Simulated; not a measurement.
Ideal-gas functions of `C#C[SiH](O)F` at 600 K and 1 bar, from a frequency run at PBE0-D4/def2-TZVP.

Molar mass 90.13 g/mol, point group C1 (symmetry number 1), electronic degeneracy 1, moments of inertia 75.376, 171.543, 223.943 u Å². Harmonic wavenumbers (cm⁻¹, unscaled): 129, 165, 234, 310, 381, 412, 632, 741, 745, 783, 842, 875, 896, 978, 2170, 2311, 3463, 3924.

Use S(trans) = R[1.5 ln M + 2.5 ln T − 1.1517]; rotational temperatures θ = 24.2544 K / I; S(rot) = R[ln(√π/σ · √(T³/θAθBθC)) + 1.5]; for each mode x = 1.438777 ν̃/T, S = R[x/(eˣ − 1) − ln(1 − e⁻ˣ)] and H = RT x/(eˣ − 1); 1 cm⁻¹ = 0.0119627 kJ/mol; R = 8.31446 J/(mol·K).

Task: By hand: the entropy, in J/(mol·K).

Result: Translation 179.5. Rotation: θ = 0.3218, 0.1414, 0.1083 K, giving 119.1. Vibration, mode by mode: 18.10, 16.08, 13.23, 10.97, 9.35, 8.75, 5.61, 4.55, 4.51, 4.20, 3.75, 3.53, 3.39, 2.90, 0.28, 0.21, 0.02, 0.01, in all 109.4. Electronic 0.0. Sum 408.0 J/(mol·K).

Task: By hand: H − E and G − E in kJ/mol, counted from the electronic energy.

Result: Zero-point energy ½ × 19991 × 0.0119627 = 119.6; thermal vibration 34.7; translation, rotation and pV give 4 RT = 20.0. H − E = 174.3 kJ/mol, and G − E = 174.3 − 600 × 408.0/1000 = -70.5 kJ/mol.

Vibration gives 27 % of the entropy, 18.1 J/(mol·K) of it from the mode under 150 cm⁻¹: soft modes count most, and the harmonic formula is weakest for them. The sum counts one conformer and one mirror image; others add a mixing term.

Wall times of runs on this molecule (8 atoms): PBE0-D4/def2-TZVP relaxation, 39 s; PBE0-D4/def2-TZVP vibrational analysis, 2.5 min. They ran on 2 threads of Arm Neoverse V1. The hosts were shared, and the program was a development build.
